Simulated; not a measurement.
Question: These are the eigenvalues of the occupied orbitals of an atom or ion with whole-number occupations (eV). All-electron calculation, scalar-relativistic Kohn-Sham, exchange-only LDA, spin-polarised, spherical densities, point nucleus. Program: a radial shooting solver on a logarithmic mesh with Libxc functionals.

1s up: -115639.8
1s down: -115639.3
2s up: -25919.52
2s down: -25905.40
2p up: -22606.61
2p down: -22594.48
3s up: -10014.05
3s down: -9996.708
3p up: -9064.886
3p down: -9047.921
3d up: -8355.569

Which element is it, and in what charge state? The configuration may be excited. Open shells, if any, are filled with parallel spins first.

Answer: Z = 90, thorium, charge +70: Th70+ in [Ar] 3d2. The list shows which subshells hold electrons but not how many an open one holds; the 1s level, -4249.7 hartree, gives Z - s = 92.2 by -(Z - s)^2/2, which with screening and relativity narrows Z to a few neighbours, and the depths of the outer levels then fix element, charge and occupations together.

The calculation behind this took 0.14 s on one thread (processor not recorded).
